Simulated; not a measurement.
Reactions of ClH5SSi2, SMILES `[SiH3]S[SiH2]Cl`.

Isolated molecules relaxed with PBE0-D4/def2-TZVP; ΔE leaves out vibrations. CBS: MP2 limit from def2 TZ/QZ plus the TZ coupled-cluster correction, frozen cores. This one scheme is used for every species. Functionals use def2-TZVPP. B3LYP here is the variant with VWN-RPA as its local correlation; programs differ in this. Elements past krypton have def2 core potentials. For Ga, Ge, Zr outer-core shells are correlated without core-valence functions, which leaves a few kJ/mol of doubt a bond. Scalar relativity is left out up to krypton. Each species was taken in one conformer, which may not be the lowest.

| reaction | CCSD(T)/CBS(def2) (eV) |
| --- | --- |
| `[SiH3]S[SiH2]Cl` + `[F][Ga]([F])[SH]` → `[SiH3]S[SiH2]S` + `[F][Ga]([F])[Cl]` | 0.27 |
| `[SiH3]S[SiH2]Cl` + `CO[Si](O)(O)O` → `CO[Si](O)(O)O[SiH3]` + `S[SiH2]Cl` | -0.50 |
| `[SiH3]S[SiH2]Cl` + H–F → `F[SiH2]S[SiH3]` + HCl | -0.37 |
| `[SiH3]S[SiH2]Cl` + `CCCO` → `CCCO[SiH3]` + `S[SiH2]Cl` | ? |
| `[SiH3]S[SiH2]Cl` + `C[NH][GeH2][Cl]` → `C[N]([SiH2]Cl)[GeH2][Cl]` + `[SiH3]S` | -0.01 |
| `[SiH3]S[SiH2]Cl` + `C#[C][Zr]([OH])([OH])[F]` → `F[SiH2]S[SiH3]` + `C#[C][Zr]([OH])([OH])[Cl]` | ? |
| `[SiH3]S[SiH2]Cl` + `CCN` → `CCN[SiH2]Cl` + `[SiH3]S` | 0.00 |
| `[SiH3]S[SiH2]Cl` → `S[SiH2]Cl` + `[SiH2]` | 3.10 |
| `[SiH3]S[SiH2]Cl` + H₂S → `[SiH3]S[SiH2]S` + HCl | ? |
| `[SiH3]S[SiH2]Cl` + `BN[SiH3]` → `BN([SiH3])[SiH2]Cl` + `[SiH3]S` | 0.16 |

Task: Fill in the missing values. (An estimate is asked.)

Result: Computed: `[SiH3]S[SiH2]Cl` + `CCCO` → `CCCO[SiH3]` + `S[SiH2]Cl`: -0.26 eV; `[SiH3]S[SiH2]Cl` + `C#[C][Zr]([OH])([OH])[F]` → `F[SiH2]S[SiH3]` + `C#[C][Zr]([OH])([OH])[Cl]`: -0.28 eV; `[SiH3]S[SiH2]Cl` + H₂S → `[SiH3]S[SiH2]S` + HCl: +0.40 eV.

Largest T1 diagnostic: 0.017, for `C#[C][Zr]([OH])([OH])[F]`.

Wall times of runs on species here (2 to 15 atoms): PBE0-D4/def2-TZVPP single point (23 runs), 0.15 to 13 s each on 2 to 4 threads, plus one NVIDIA H100 GPU for 2 of the runs; PBE0-D4/def2-TZVP vibrational analysis (17 runs), 0.9 s to 8.5 min each on 2 to 4 threads. They ran on various AMD EPYC, Arm Neoverse and Intel Xeon processors (where recorded). Some hosts and some GPUs were shared, and the program was a development build.
